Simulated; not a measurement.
Basis sets compared for BeMe(NMe2) (C3H9BeN). The state is a singlet with charge 0. Geometry PBE-D4/def2-SVP. The program on 2 threads of Arm Neoverse N1 on a shared host; times are rough, and most runs start from earlier orbitals.

```tsv
atom	x (Å)	y (Å)	z (Å)
Be1	0.867	0.010	0.414
C2	2.378	0.009	1.155
H3	3.101	0.710	0.682
H4	2.851	-0.998	1.135
H5	2.315	0.294	2.229
N6	-0.501	0.002	-0.247
C7	-0.855	-0.880	-1.343
C8	-1.588	0.876	0.150
H9	-1.716	-1.546	-1.085
H10	-0.003	-1.536	-1.621
H11	-1.152	-0.314	-2.260
H12	-1.285	1.536	0.990
H13	-1.924	1.536	-0.687
H14	-2.487	0.302	0.487
```

Binding counts from free atoms (Be singlet, C triplet, H doublet, N quartet) in the same basis, without a counterpoise term.

| level | functions | energy (Eh) | HOMO (eV) | LUMO (eV) | binding per atom (eV) | wall time |
| --- | --- | --- | --- | --- | --- | --- |
| PBE-D4/def2-SVP | 110 | -188.8463 | -4.86 | -0.24 | 3.94 | 2.6 s |
| PBE0-D4/def2-SVP | 110 | -188.8819 | -6.13 | 0.59 | 3.89 | 3.1 s |

Task: Estimate the rows for PBE-D4/def2-TZVP, PBE0-D4/def2-TZVP.

Result: 
| level | functions | energy (Eh) | HOMO (eV) | LUMO (eV) | binding per atom (eV) | wall time |
| --- | --- | --- | --- | --- | --- | --- |
| PBE-D4/def2-TZVP | 197 | -189.0549 | -4.92 | -0.53 | 3.91 | 4.4 s |
| PBE0-D4/def2-TZVP | 197 | -189.0856 | -6.16 | 0.07 | 3.85 | 6 s |
